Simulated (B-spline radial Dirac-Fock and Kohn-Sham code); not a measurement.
Compton profile of Es⁹³⁺

System: einsteinium as Es⁹³⁺, configuration [He] 2s2 2p2.

Input of the calculation (task.json; shells as n, l, electrons):

```json
{"items": [{
  "Z": 99,
  "q": 93,
  "cfg": [[1, 0, 2], [2, 0, 2], [2, 1, 2]],
  "A": 252,
  "rrms": 5.8505,
  "do": ["scatter"],
  "s": [0.0, 0.05, 0.1, 0.15, 0.2, 0.25, 0.3, 0.35, 0.4, 0.45, 0.5, 0.6, 0.7, 0.8, 0.9, 1.0, 1.1, 1.2, 1.4, 1.6, 1.8, 2.0, 2.5, 3.0, 3.5, 4.0, 5.0, 6.0],
  "pz": [0, 0.1, 0.2, 0.3, 0.4, 0.5, 0.6, 0.8, 1.0, 1.2, 1.4, 1.6, 1.8, 2.0, 2.5, 3.0, 4.0, 5.0, 7.0, 10.0, 15.0, 20.0, 30.0, 40.0, 60.0, 100.0],
  "hv_scatter": [5000, 8047.8, 17479.3, 20000, 30000, 100000, 500000, 1000000]
}]}
```

Launch: `python xray_run.py task.json out`

Level of theory: the impulse approximation on configuration-average Dirac-Fock orbitals; an atomic code on a B-spline grid. pz is in atomic units of momentum; subshell profiles are per electron, for a selection of subshells; open shells are spread over both j values by their weights.

```
 pz   J total  J 1s1/2   J 2s1/2   J 2p3/2
  0   0.08411  0.00655    0.0230    0.0134
1.4   0.08390  0.00655    0.0229    0.0134
1.6   0.08384  0.00655    0.0228    0.0134
1.8   0.08377  0.00655    0.0228    0.0134
  2   0.08369  0.00655    0.0228    0.0134
2.5   0.08345  0.00654    0.0226    0.0134
  3   0.08317  0.00654    0.0225    0.0134
  4   0.08245  0.00653    0.0222    0.0134
  5   0.08153  0.00652    0.0217    0.0133
  7   0.07916  0.00648    0.0206    0.0133
 10   0.07443  0.00641    0.0184    0.0132
 15   0.06442  0.00624    0.0141    0.0126
 20   0.05346  0.00601   0.00977    0.0114
 30   0.03441  0.00543   0.00374   0.00808
 40   0.02223  0.00475   0.00128   0.00484
 60   0.01131  0.00338  0.000573   0.00141
100  0.004269  0.00152  0.000401  0.000130
```

J(0) = 0.08411. The 2s1/2 subshell gives the largest part, 55 %.

Mean momentum ⟨p⟩ by subshell (a.u.): 1s1/2 130, 2s1/2 47.5, 2p1/2 60.8, 2p3/2 46.9.
